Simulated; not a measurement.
The numbers below are computed, except where a source is named.
Correlation energies from several functionals, in hartree. Species: As [Ar] 3d10 4s2 4p3; S+ [Ne] 3s2 3p3; Ca [Ar] 4s2; Si4+ [Ne]. Code: a radial shooting solver on a logarithmic mesh with Libxc functionals. Model: non-relativistic Kohn-Sham, r2SCAN, spin-polarised, spherical densities, point nucleus; meta-GGA in the generalised Kohn-Sham scheme. Every spin shell is full or empty, so the densities are truly spherical. Functionals are evaluated on that one density, not self-consistently.

functional       As        S+        Ca      Si4+
PW92        -2.9280   -1.1570   -1.5758  -0.87736
VWN5        -2.9421   -1.1630   -1.5828  -0.88189
PZ          -2.9223   -1.1515   -1.5733  -0.87470
Wigner      -1.6711  -0.69827   -1.0187  -0.53543
Chachiyo    -2.8829   -1.1336   -1.5484  -0.86258
LYP         -1.5569  -0.58827  -0.83116  -0.42883
P86         -1.7743  -0.61574  -0.88953  -0.44533
PW91        -1.6936  -0.59710  -0.84742  -0.43444
OP (B88)    -1.4968  -0.56365  -0.79599  -0.43444
TPSS        -1.5628  -0.54813  -0.78014  -0.39412
revTPSS     -1.5879  -0.56244  -0.79990  -0.40291
SCAN        -1.5687  -0.53891  -0.77112  -0.37861
Tao-Mo      -1.4880  -0.49595  -0.71769  -0.35455

Timing: 4 timed runs behind this took 0.07 to 0.13 s of wall time each, on one thread (processor not recorded).
